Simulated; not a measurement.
Results of a calculation; reference values are marked as such.
All-electron atom: No43+ in [Kr] 4d10 4f13. Level of theory: scalar-relativistic Kohn-Sham, LDA (Slater exchange, VWN5 correlation), spin-polarised, spherical densities, finite nucleus; open shells are filled with parallel spins first (spin-orbit coupling, left out, can overturn this in heavy ions); Fermi nuclear charge, rms radius 5.9 fm (estimated from 0.836 A^(1/3) + 0.57 fm) (a radial shooting solver on a logarithmic mesh with Libxc functionals).

Radial electron density D(r) = 4 pi r^2 rho(r):

```
   r/bohr * D(r) (the largest magnitude, 205, reaches the edge; | marks zero)
0.0006368 |     *
0.0007237 |      *
0.0008225 |       *
0.0009349 |         *
 0.001063 |          *
 0.001198 |            *
 0.001362 |              *
 0.001547 |                *
 0.001759 |                  *
 0.001999 |                    *
 0.002272 |                       *
 0.002582 |                          *
 0.002935 |                            *
 0.003336 |                               *
 0.003791 |                                  *
 0.004309 |                                    *
 0.004897 |                                      *
 0.005521 |                                       *
 0.006275 |                                        *
 0.007132 |                                        *
 0.008106 |                                       *
 0.009213 |                                      *
  0.01047 |                                     *
   0.0119 |                                   *
  0.01353 |                                  *
  0.01537 |                                  *
  0.01747 |                                   *
  0.01986 |                                      *
  0.02257 |                                          *
  0.02565 |                                              *
  0.02892 |                                                  *
  0.03287 |                                                     *
  0.03736 |                                                      *
  0.04246 |                                                    *
  0.04826 |                                                 *
  0.05485 |                                             *
  0.06234 |                                          *
  0.07085 |                                           *
  0.08053 |                                              *
  0.09153 |                                                  *
    0.104 |                                                    *
   0.1182 |                                                  *
   0.1344 |                                            *
   0.1515 |                                      *
   0.1722 |                                 *
   0.1957 |                                 *
   0.2224 |                                   *
   0.2528 |                                    *
   0.2873 |                                  *
   0.3266 |                            *
   0.3712 |                   *
   0.4218 |          *
   0.4794 |    *
   0.5449 | *
   0.6193 |*
   0.6983 *
   0.7936 *
    0.902 *
    1.025 *
    1.165 *
```

D(r) has 4 maxima, at r = 0.00685, 0.0365, 0.104, 0.253 bohr, and minima at 0.0147, 0.0649, 0.185 bohr, inside which lie 1.82, 10.74, 30.60 electrons.

The run behind this took 0.2 s on one thread (processor not recorded).
